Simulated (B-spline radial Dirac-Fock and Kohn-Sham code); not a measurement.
**Form factor and incoherent scattering function of Ac²⁶⁺**

System: Ac²⁶⁺, [Kr] 4d10 4f14 5s2 5p1.

Input of the calculation (task.json; shells as n, l, electrons):

```json
{"items": [{
  "Z": 89,
  "q": 26,
  "cfg": [[1, 0, 2], [2, 0, 2], [2, 1, 6], [3, 0, 2], [3, 1, 6], [3, 2, 10], [4, 0, 2], [4, 1, 6], [4, 2, 10], [4, 3, 14], [5, 0, 2], [5, 1, 1]],
  "A": 227,
  "rrms": 5.6697,
  "do": ["scatter"],
  "s": [0.0, 0.05, 0.1, 0.15, 0.2, 0.25, 0.3, 0.35, 0.4, 0.45, 0.5, 0.6, 0.7, 0.8, 0.9, 1.0, 1.1, 1.2, 1.4, 1.6, 1.8, 2.0, 2.5, 3.0, 3.5, 4.0, 5.0, 6.0],
  "pz": [0, 0.1, 0.14, 0.21, 0.3, 0.42, 0.61, 0.87, 1.3, 1.8, 2.6, 3.7, 5.3, 7.6, 11.0, 16.0, 23.0, 32.0, 46.0, 67.0, 95.0],
  "hv_scatter": [1000, 5000, 17479.3, 20000, 30000, 50000, 200000, 500000]
}]}
```

Command: `python xray_run.py task.json out`

Level of theory: Dirac-Fock densities; a radial atomic solver. f₀ is the Fourier transform of the spherical electron density, S the Waller-Hartree incoherent function, and s = sin θ/λ.

| s (Å⁻¹) | f₀ | S |
| --- | --- | --- |
| 0 | 63.000 | 0.000 |
| 0.05 | 62.873 | 0.112 |
| 0.1 | 62.495 | 0.443 |
| 0.15 | 61.874 | 0.976 |
| 0.2 | 61.022 | 1.689 |
| 0.25 | 59.959 | 2.551 |
| 0.3 | 58.705 | 3.529 |
| 0.35 | 57.284 | 4.591 |
| 0.4 | 55.721 | 5.708 |
| 0.45 | 54.045 | 6.856 |
| 0.5 | 52.280 | 8.013 |
| 0.6 | 48.586 | 10.308 |
| 0.7 | 44.826 | 12.534 |
| 0.8 | 41.145 | 14.678 |
| 0.9 | 37.651 | 16.742 |
| 1 | 34.410 | 18.723 |
| 1.1 | 31.461 | 20.618 |
| 1.2 | 28.817 | 22.420 |
| 1.4 | 24.419 | 25.746 |
| 1.6 | 21.089 | 28.752 |
| 1.8 | 18.627 | 31.519 |
| 2 | 16.813 | 34.097 |
| 2.5 | 13.875 | 39.693 |
| 3 | 11.749 | 43.935 |
| 3.5 | 9.823 | 47.032 |
| 4 | 8.159 | 49.380 |
| 5 | 5.967 | 52.803 |
| 6 | 4.912 | 55.183 |

f₀ starts at the number of electrons, 63, and has fallen to half at s ≈ 1.10 Å⁻¹. The sum of ⟨r²⟩ over the electrons is 6.905 bohr².
